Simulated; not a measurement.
Which isomer of C2H5Sn− gives these data?

These gas-phase data were calculated for one isomer of C2H5Sn− at PBE0-D3(BJ)/def2-SVPD (harmonic, unscaled wavenumbers; equilibrium rotational constants with average atomic masses):

| Item | Value |
| --- | --- |
| rotational constants | 32.11, 2.83, 2.693 GHz |
| all wavenumbers above 1500 cm⁻¹ | 3137, 3087, 3047, 1638, 1572, 1565 |

Candidates:

(1) `C=[CH][SnH2-]`, a singlet
(2) `[CH2]1[CH2][SnH-]1`, a singlet

**Question.** Which structure fits?

**Answer.** Candidate (1). 3 modes lie between 2750 and 3290 cm⁻¹, one for each C–H bond, while (2) has 4.

The same quantities for all candidates:

```
     rotational constants (GHz)         wavenumbers above 1500 cm⁻¹  E above the lowest, PBE0-D3(BJ)/def2-SVPD (kcal/mol)
(1)          32.11, 2.83, 2.693  3137, 3087, 3047, 1638, 1572, 1565                                                   5.8
(2)         19.28, 4.288, 3.864        3197, 3173, 3103, 3090, 1540                                                   0.0
```

Each candidate is one conformer. Atoms past krypton carry core potentials. Programs: an electronic-structure code.

Timing: 4 timed runs behind this (inputs of 8 atoms) took 15 to 93 s of wall time each, on 2 threads of Arm Neoverse V2. Launch command: `dft run input.yaml --threads 2 --pin off --max-ram 4350MiB --events-out events.jsonl --progress --plain --runs-dir runs`. The hosts were shared, so the times are rough. The program was a development build.
